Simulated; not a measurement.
A nudged elastic band was laid between two geometries of BClFH + H4Si (9 atoms, charge 0, multiplicity 1).

All numbers below come from an electronic-structure code, RKS PBE0-D4/6-31G*.

```
movable images  : 9
climbing image  : yes
spring          : 5.0 eV/Å²
optimiser       : quadratic models (default)
start path      : through a guess of the saddle point
force threshold : 0.03 eV/Å
iteration limit : 59
end points      : relaxed
```

First end point:

```xyz
9
Properties=species:S:1:pos:R:3
B 0.101 -0.811 0.089
Cl 0.168 -1.749 1.564
F 1.202 -0.246 -0.356
H -0.922 -0.699 -0.509
Si 0.022 2.946 1.062
H 0.985 3.304 2.136
H 0.729 2.871 -0.244
H -1.057 3.968 0.990
H -0.586 1.622 1.374
```

Last end point:

```xyz
9
Properties=species:S:1:pos:R:3
B 0.208 0.528 -0.331
Cl -0.780 -0.498 2.355
F 1.375 -0.102 -0.325
H -0.719 -0.045 -0.840
Si 0.121 2.430 0.396
H 0.910 2.558 1.661
H 0.715 3.386 -0.588
H -1.276 2.867 0.675
H 0.089 0.082 3.104
```

Task: What changes between the two ends?

Result: Bonds broken: B1–Cl2, Si5–H9. Bonds formed: B1–Si5, Cl2–H9. BClFH + H4Si becomes BFH4Si + ClH.

Task: Give the energies along the band, and the barrier.

Result: The run converged. The highest image is number 6 of 0 to 10, 193.0 kJ/mol above the first end and 59.1 kJ/mol above the last; the last end lies 133.9 kJ/mol above the first. Neighbouring images differ by up to 1.3 eV, so the band resolves the path poorly. A vibrational analysis at the climbing image gives one clearly imaginary mode, 736i cm⁻¹: a first-order saddle point. The orbitals stay closed-shell, which can raise the energy where a bond breaks towards radicals; this wasn't checked here.

| image | path coordinate (Å) | energy (kJ/mol) | B1–Cl2 (Å) | Si5–H9 (Å) | B1–Si5 (Å) |
| --- | --- | --- | --- | --- | --- |
| 0 | 0.00 | 0.0 | 1.75 | 1.49 | 3.88 |
| 1 | 0.75 | 0.7 | 1.75 | 1.49 | 3.86 |
| 2 | 1.49 | 0.9 | 1.75 | 1.49 | 3.76 |
| 3 | 2.24 | 2.5 | 1.75 | 1.49 | 3.50 |
| 4 | 2.99 | 16.7 | 1.77 | 1.49 | 3.07 |
| 5 | 3.74 | 68.4 | 1.86 | 1.54 | 2.53 |
| 6 | 4.48 | 193.0 | 2.29 | 1.95 | 2.13 |
| 7 | 5.06 | 161.5 | 2.78 | 2.33 | 2.06 |
| 8 | 5.64 | 145.9 | 3.05 | 2.70 | 2.05 |
| 9 | 6.22 | 136.2 | 3.00 | 3.09 | 2.04 |
| 10 | 6.80 | 133.9 | 3.04 | 3.58 | 2.04 |

Task: What is the geometry of the highest image?

Result: 
```xyz
9
Properties=species:S:1:pos:R:3
B 0.197 0.337 0.151
Cl -0.464 -0.716 2.070
F 1.448 -0.061 -0.064
H -0.710 0.020 -0.557
Si 0.082 2.389 0.719
H 1.015 2.815 1.795
H 0.532 2.940 -0.589
H -1.303 2.834 1.021
H -0.154 0.648 1.561
```

The band took 48 iterations and about 20 core-minutes.

Run time: 20 min on 1 thread of Arm Neoverse V2, on a shared host, peak memory 0.17 GiB.
